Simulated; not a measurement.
Consider the substitution at a C–Sn bond: `C[C](=O)[SnH3]` + `C#CN` → `C#CNC(C)=O` + `[SnH4]`.

Calculated with an electronic-structure code (gas phase, PBE0-D4/def2-TZVP geometries, no zero-point term in ΔE). CBS: MP2 limit from def2 TZ/QZ plus the TZ coupled-cluster correction, frozen cores. This one scheme is used for every species. DFT in def2-TZVPP. def2 core potentials past Kr. For Sn outer-core shells are correlated without core-valence functions, which leaves a few kJ/mol of doubt a bond. Each species was taken in one conformer, which may not be the lowest.

Is it downhill or uphill in electronic energy at CCSD(T)/CBS, and by how much? (Best estimate.)

Computed: Downhill: ΔE = -43.9 kJ/mol.

What do these levels give: ωB97X-V, PBE, PBE0, MP2/def2-TZVPP, SCS-MP2/def2-QZVPP, HF/CBS(def2)? (An estimate is asked.)

The calculation gave: ωB97X-V -55.8, PBE -47.8, PBE0 -54.5, MP2/def2-TZVPP -52.2, SCS-MP2/def2-QZVPP -47.6, HF/CBS(def2) -62.7 kJ/mol.

Largest T1 diagnostic among the species: 0.015.

From PBE to PBE0 (25 % exact exchange), in def2-TZVPP and without D4, ΔE moves by −6.7 kJ/mol. In def2-TZVPP, CCSD(T) changes the Hartree–Fock value by +13.1 kJ/mol (the triples alone add +1.3 kJ/mol) and MP2 changes it by +11.1 kJ/mol.

Wall times of runs on species here (5 to 11 atoms): PBE0-D4/def2-TZVPP single point (4 runs), 0.6 to 2.7 s each on 2 to 4 threads; CCSD(T)/def2-QZVPP single point (2 runs), 3.9 s to 2.9 min each on 2 threads, plus one NVIDIA H100 GPU for one of the runs. They ran on AMD EPYC 7R13 or Arm Neoverse V1 (where recorded). Some hosts and some GPUs were shared, and the program was a development build.
